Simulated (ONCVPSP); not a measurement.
# PBE ONCV dataset for oxygen (O), scalar-relativistic all-electron reference.

The input file (ONCVPSP 4.0.1):

```
# ATOM AND REFERENCE CONFIGURATION
# atsym  z   nc   nv     iexc    psfile
  O 8.00    1    2        4      upf
#
#   n    l    f
    1    0    2.00
    2    0    1.75
    2    1    4.25
#
# PSEUDOPOTENTIAL AND OPTIMIZATION
# lmax
    2
#
#   l,   rc,      ep,       ncon, nbas, qcut
    0    0.55    0.00    5    9   14.90
    1    2.00    0.00    3    6    6.20
    2    1.80    0.34    4    7    4.90
#
# LOCAL POTENTIAL
# lloc, lpopt,  rc(5),   dvloc0
    4    5    0.55    6.00
#
# VANDERBILT-KLEINMAN-BYLANDER PROJECTORs
# l, nproj, debl
    0    3    0.60
    1    1    0.70
    2    2    1.20
#
# MODEL CORE CHARGE
# icmod, fcfact, rcfact
    1    0.20    0.00
#
# LOG DERIVATIVE ANALYSIS
# epsh1, epsh2, depsh
   -2.00    5.00    0.02
#
# OUTPUT GRID
# rlmax, drl
    6.00    0.01
#
# TEST CONFIGURATIONS
# ncnf
    4
# nvcnf
#   n    l    f
    2
    2    0    2.00
    2    1    4.00
#
    2
    2    0    2.00
    2    1    3.00
#
    2
    2    0    2.00
    2    1    2.00
#
    2
    2    0    2.00
    2    1    3.50
#
```

Command:

```bash
oncvpsp.x < O.dat > O.out
```

The program printed (shortened: citation, most of the input echo, consistency checks and plot data are left out):

```
ONCVPSP  (Optimized Norm-Conservinng Vanderbilt PSeudopotential)
scalar-relativistic version 4.0.1

#   n    l    f        energy (Ha)
    1    0    2.00    -1.8921554E+01
    2    0    1.75    -8.8490067E-01
    2    1    4.25    -3.3583998E-01

Reference configufation results
  iterations    20
  all-electron total energy (Ha)   -7.48646059D+01

Begin loop to  construct optimized pseudo wave functions
and semi-local pseudopoentials for all angular momenta

WARNING wellstate: negative energy specified for n= 3 l=  0
WARNING scattering state with energy  0.25000000
WARNING will be used for the first projector

   Wellstate for l =  0  n =  3
     eigenvalue =   0.2500
     asymptotic potential =   0.7500
     half-point radius =  4.9758

   Wellstate for l =  0  n =  4
     eigenvalue =   0.8500
     asymptotic potential =   1.3500
     half-point radius =  5.3932

Calculating optimized projector #   1

 for l=   0

    Fraction of norm inside rc  0.083123
    Optimizing pswf for qcut=  14.89 a_B^-1,  ecut= 110.87 Ha

optimize: ERROR ps0norm > uunorm, code will stop
```

The run stopped because the continuity conditions at rc already need more norm inside rc than the all-electron wave has, so norm conservation cannot be met.

The run took about 0.42 s on one core of a shared server CPU.
